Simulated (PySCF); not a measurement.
# What settings do to a single point of [La(COT)2]−

The sound run of [La(COT)2]− (singlet) uses PySCF 2.14.0, RKS PBE, La lcecp-1-SVP with ECP46, C def2-SVP, H def2-SVP; non-relativistic Hamiltonian with scalar-relativistic core potentials where named; density fitting; no spin-orbit coupling, grid (50, 194), threshold 1e-8 Eh and 55 cycles, at the relaxed geometry:

```xyz
33

La    0.0000    0.0000    0.0000
C     1.7970    0.4832    2.1421
C     0.9290    1.6123    2.1421
C    -0.4832    1.7970    2.1421
C    -1.6123    0.9290    2.1421
C    -1.7970   -0.4832    2.1421
C    -0.9290   -1.6123    2.1421
C     0.4832   -1.7970    2.1421
C     1.6123   -0.9290    2.1421
H     2.8599    0.7689    2.0651
H     1.4786    2.5660    2.0651
H    -0.7689    2.8599    2.0651
H    -2.5660    1.4786    2.0651
H    -2.8599   -0.7689    2.0651
H    -1.4786   -2.5660    2.0651
H     0.7689   -2.8599    2.0651
H     2.5660   -1.4786    2.0651
C     1.7970   -0.4832   -2.1421
C     0.9290   -1.6123   -2.1421
C    -0.4832   -1.7970   -2.1421
C    -1.6123   -0.9290   -2.1421
C    -1.7970    0.4832   -2.1421
C    -0.9290    1.6123   -2.1421
C     0.4832    1.7970   -2.1421
C     1.6123    0.9290   -2.1421
H     2.8599   -0.7689   -2.0651
H     1.4786   -2.5660   -2.0651
H    -0.7689   -2.8599   -2.0651
H    -2.5660   -1.4786   -2.0651
H    -2.8599    0.7689   -2.0651
H    -1.4786    2.5660   -2.0651
H     0.7689    2.8599   -2.0651
H     2.5660    1.4786   -2.0651
```

There La1 has a Mulliken charge of 0.45 e and the dipole about the centre of mass is 0.00 D. Each run below changes one thing and starts from free metal ions and neutral atoms unless it says otherwise; with 55 cycles, smearing, a level shift and second-order steps follow where DIIS fails, and their cycles count. Energy shifts count from the sound run. On f atoms grids over 110 angular points are at least (60, 302).

```csv
change,outcome,cycles,energy shift (eV),largest force component (eV/Å),charge on La1 (e),dipole about the centre of mass (D)
all coordinates × 0.94,converged,8,4.92,2.60,0.10,0.00
"C8 put 0.8 Å from La1, limit 89 cycles",not converged,89,–,–,–,–
start from a density of up to 30 smeared cycles (not counted),converged,7,0.0000,0.01,0.46,0.00
cycle limit 5,not converged,5,–,–,–,–
```

How does the run with this change end: grid (99, 590)?

outcome converged, cycles 8, energy shift (eV) -0.0063, largest force component (eV/Å) 0.00, charge on La1 (e) 0.45, dipole about the centre of mass (D) 0.00.

Forces carry noise of the integration grid, about 0.01 to 0.03 eV/Å.

Run times: 7 timed runs behind this (inputs of 33 atoms; 2 unconverged or failed) lasted 14 s to 5.8 min of wall time each (median 47 s), on 8 threads of Arm Neoverse N1. The hosts were shared with other jobs, which can slow a run.
